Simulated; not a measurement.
Values are calculated unless marked as measured or tabulated.
Species: Rn LXXV. Configuration: [Ne] 3s2. Code: a radial shooting solver on a logarithmic mesh with Libxc functionals. Model: non-relativistic Kohn-Sham, LB94 model potential, spin-polarised, spherical densities, point nucleus; relativity is left out, which matters for an element this heavy.

Unscreened Slater integrals over Kohn-Sham orbitals (eV). They are taken over the spin-up orbitals.

\begin{tabular}{lr}
integral & value \\ \hline
F0(3s,3s) & 144.53 \\
F0(3s,2p) & 189.07 \\
G1(3s,2p) & 20.186 \\
F0(3s,2s) & 183.81 \\
G0(3s,2s) & 15.944 \\
F0(3s,1s) & 216.11 \\
G0(3s,1s) & 11.761 \\
F0(2p,2p) & 403.50 \\
F2(2p,2p) & 194.06 \\
F0(2p,2s) & 362.70 \\
G1(2p,2s) & 200.42 \\
F0(2p,1s) & 542.90 \\
G1(2p,1s) & 107.99 \\
F0(2s,2s) & 337.73 \\
F0(2s,1s) & 471.83 \\
G0(2s,1s) & 47.464 \\
F0(1s,1s) & 1452.9 \\
\end{tabular}

Run time: the calculation behind this needed 0.09 s on one thread (processor not recorded).
